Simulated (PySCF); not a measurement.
Field gradients from PBE0/pcSseg-1 densities (PySCF, non-relativistic) at GFN2-xTB geometries, isolated species, one conformer each; χzz is the principal value of largest magnitude, with Q(14N) = 0.02044 b, Q(17O) = −0.0256 b, Q(35Cl) = −0.0817 b. Where η is near 1, a small change in the tensor can flip the sign of χzz. GFN2-xTB bond lengths can be off by several hundredths of an ångström, more for odd bonds, and the gradients follow them. With so small a basis the couplings can be 20 % off.

**Question.** These 14N couplings (χzz in MHz, η) are listed in rising order: (-5.223, 0.34); (-4.927, 0.41); (-4.697, 0.23); (-4.422, 0.35); (-4.204, 0.54). Assign them to: N5 (silicon-bound nitrogen) in `[CH2:1]=[N:2][Si@:3]([CH3:4])([NH2:5])[SiH3:6]`; the silicon-bound nitrogen of `C=CCC(=O)[Si@@H](N)[SiH3]`; the silicon-bound nitrogen of `C=CCN[SiH2]C(=O)[SiH3]`; N4 (nitrogen bridging silicon atoms) in `[CH2:1]=[N:2][SiH2:3][N:4]([CH3:5])[SiH3:6]`; the silicon-bound nitrogen of `C#C[SiH2]O[Si@@H](C)NC`.

**Answer.** -5.223 MHz, η 0.34: the silicon-bound nitrogen of `C=CCN[SiH2]C(=O)[SiH3]`; -4.927 MHz, η 0.41: the silicon-bound nitrogen of `C#C[SiH2]O[Si@@H](C)NC`; -4.697 MHz, η 0.23: the silicon-bound nitrogen of `C=CCC(=O)[Si@@H](N)[SiH3]`; -4.422 MHz, η 0.35: N5 (silicon-bound nitrogen) in `[CH2:1]=[N:2][Si@:3]([CH3:4])([NH2:5])[SiH3:6]`; -4.204 MHz, η 0.54: N4 (nitrogen bridging silicon atoms) in `[CH2:1]=[N:2][SiH2:3][N:4]([CH3:5])[SiH3:6]`.

**Question.** These 17O couplings (χzz in MHz, η) are listed in rising order: (-6.324, 0.15); (9.313, 0.03); (11.43, 0.93); (13.50, 0.64). Assign them to: the alcohol oxygen of `C[C@@H](O)/C=N/[SiH3]`; the carbonyl oxygen of `CNC(=O)[SiH2]/C=C/[SiH3]`; the siloxane oxygen of `C#C[SiH2]O[Si@@H](C)NC`; the carbonyl oxygen of `C=CCN[SiH2]C(=O)[SiH3]`.

**Answer.** -6.324 MHz, η 0.15: the siloxane oxygen of `C#C[SiH2]O[Si@@H](C)NC`; 9.313 MHz, η 0.03: the carbonyl oxygen of `CNC(=O)[SiH2]/C=C/[SiH3]`; 11.43 MHz, η 0.93: the alcohol oxygen of `C[C@@H](O)/C=N/[SiH3]`; 13.50 MHz, η 0.64: the carbonyl oxygen of `C=CCN[SiH2]C(=O)[SiH3]`.

**Question.** These 35Cl couplings (χzz in MHz, η) are listed in rising order: (-76.60, 0.02); (-72.81, 0.10); (-41.28, 0.02). Assign them to: the alkyl chlorine of `C#C/C=C(\C#C)C[SiH2]CCl`; the vinyl chlorine of `C#C[SiH2]/C=C/C(Cl)=C/C=C`; the silicon-bound chlorine of `C=CC#C[Si]1(Cl)CC=CC1`.

**Answer.** -76.60 MHz, η 0.02: the alkyl chlorine of `C#C/C=C(\C#C)C[SiH2]CCl`; -72.81 MHz, η 0.10: the vinyl chlorine of `C#C[SiH2]/C=C/C(Cl)=C/C=C`; -41.28 MHz, η 0.02: the silicon-bound chlorine of `C=CC#C[Si]1(Cl)CC=CC1`.

All sites together:

| nucleus | site | Vzz (au) | η | χzz (MHz) |
| --- | --- | --- | --- | --- |
| 14N | N5 (silicon-bound nitrogen) in [CH2:1]=[N:2][Si@:3]([CH3:4])([NH2:5])[SiH3:6] | -0.921 | 0.35 | -4.422 |
| 14N | the silicon-bound nitrogen of C=CCC(=O)[Si@@H](N)[SiH3] | -0.978 | 0.23 | -4.697 |
| 14N | the silicon-bound nitrogen of C=CCN[SiH2]C(=O)[SiH3] | -1.087 | 0.34 | -5.223 |
| 14N | N4 (nitrogen bridging silicon atoms) in [CH2:1]=[N:2][SiH2:3][N:4]([CH3:5])[SiH3:6] | -0.875 | 0.54 | -4.204 |
| 14N | the silicon-bound nitrogen of C#C[SiH2]O[Si@@H](C)NC | -1.026 | 0.41 | -4.927 |
| 17O | the alcohol oxygen of C[C@@H](O)/C=N/[SiH3] | -1.901 | 0.93 | 11.43 |
| 17O | the carbonyl oxygen of CNC(=O)[SiH2]/C=C/[SiH3] | -1.548 | 0.03 | 9.313 |
| 17O | the siloxane oxygen of C#C[SiH2]O[Si@@H](C)NC | 1.051 | 0.15 | -6.324 |
| 17O | the carbonyl oxygen of C=CCN[SiH2]C(=O)[SiH3] | -2.245 | 0.64 | 13.50 |
| 35Cl | the alkyl chlorine of C#C/C=C(\C#C)C[SiH2]CCl | 3.990 | 0.02 | -76.60 |
| 35Cl | the vinyl chlorine of C#C[SiH2]/C=C/C(Cl)=C/C=C | 3.793 | 0.10 | -72.81 |
| 35Cl | the silicon-bound chlorine of C=CC#C[Si]1(Cl)CC=CC1 | 2.151 | 0.02 | -41.28 |

Run times: 10 timed runs behind this (PBE0/pcSseg-1 NMR shielding; inputs of 15 to 19 atoms) needed 39 to 90 s of wall time each (median 53 s), on one thread of Arm Neoverse N1 or Arm Neoverse V2. The hosts were shared with other jobs.
